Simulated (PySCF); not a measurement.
**A parent and its derivatives**

Theory: TDDFT CAM-B3LYP/def2-SVPD, vertical, gas phase, core orbitals frozen in the response in PySCF. Geometries: PBE0-D3(BJ)/def2-SVP; one conformer of each isolated species. Triplets are in the Tamm–Dancoff approximation. 'Strongest' means the level of largest summed f among the lowest 15 singlets; it needn't be the same kind of state in each. Atoms past krypton carry core potentials; spin–orbit coupling is left out.

Parent: Cu(THT)Cl, `[Cl][Cu]<-[S]1CCCC1`, with lowest singlet excitation energy 5.18 eV, energy of the strongest computed level 6.26 eV, HOMO–LUMO gap 8.30 eV, lowest triplet energy 4.81 eV, HOMO energy -8.15 eV. Its spectrum: 240 nm (f 0.003); 236 nm (f 0.010); 233 nm (f 0.010); 228 nm (f 0.029); 226 nm (f 0.029).

Shifts from the parent:

```
           change                 SMILES  Δ S1 (eV)  Δ strongest (eV)  Δ gap (eV)  Δ T1 (eV)  Δ HOMO (eV)
anion: Cl to SiH3  [SiH3][Cu]<-[S]1CCCC1      -0.51             -0.15       -0.93      -0.79        +0.96
  anion: Cl to CN   N#[C][Cu]<-[S]1CCCC1      +0.10             +0.13       +0.37      +0.06        -0.65
  anion: Cl to OH    [OH][Cu]<-[S]1CCCC1      -0.53             -0.72       -0.50      -0.50        +0.71
  anion: Cl to SH    [SH][Cu]<-[S]1CCCC1      -0.69             -0.75       -1.15      -0.58        +1.26
   anion: Cl to I     [I][Cu]<-[S]1CCCC1      -0.36             -0.15       -0.78      -0.25        +0.78
```

Problem. Predict the same shifts for this change: anion: Cl to Me (`[CH3][Cu]<-[S]1CCCC1`).

Solution. Δ lowest singlet excitation energy -0.65 eV, Δ energy of the strongest computed level -1.19 eV, Δ HOMO–LUMO gap -0.94 eV, Δ lowest triplet energy -0.65 eV, Δ HOMO energy +1.28 eV. Spectrum: 4.52 eV (f 0.039); 4.94 eV (f 0.045); 5.07 eV (f 0.061); 5.26 eV (f 0.003); 5.50 eV (f 0.002). S1 falls most with anion: Cl to SH (-0.69 eV), and it rises most with anion: Cl to CN (+0.10 eV). S1 is simply the lowest singlet of each species and needn't be the same kind of state throughout. Over these 6 changes the shifts of S1 and of the HOMO–LUMO gap correlate with r = 0.93.

Lowest levels of each derivative:
- `[SiH3][Cu]<-[S]1CCCC1`: 4.66 eV (f 0.054); 5.00 eV (f 0.073); 5.13 eV (f 0.002)
- `N#[C][Cu]<-[S]1CCCC1`: 5.27 eV (f 0.021); 5.57 eV (f 0.011); 5.76 eV (f 0.034)
- `[OH][Cu]<-[S]1CCCC1`: 4.65 eV (f 0.006); 4.85 eV (f 0.033); 4.89 eV (f 0.030)
- `[SH][Cu]<-[S]1CCCC1`: 4.48 eV (f 0.042); 4.75 eV (f 0.027); 4.86 eV (f 0.019)
- `[CH3][Cu]<-[S]1CCCC1`: 4.52 eV (f 0.039); 4.94 eV (f 0.045); 5.07 eV (f 0.061)
- `[I][Cu]<-[S]1CCCC1`: 4.82 eV (f 0.033); 4.84 eV (f 0.031); 4.96 eV (f 0.002)

Run times: 7 timed runs behind this (TDDFT CAM-B3LYP/def2-SVPD; inputs of 15 to 18 atoms) took 95 s to 8.8 min of wall time each (median 3.1 min), on one thread of various Arm Neoverse and Intel Xeon processors. The hosts were shared, so the times are rough.
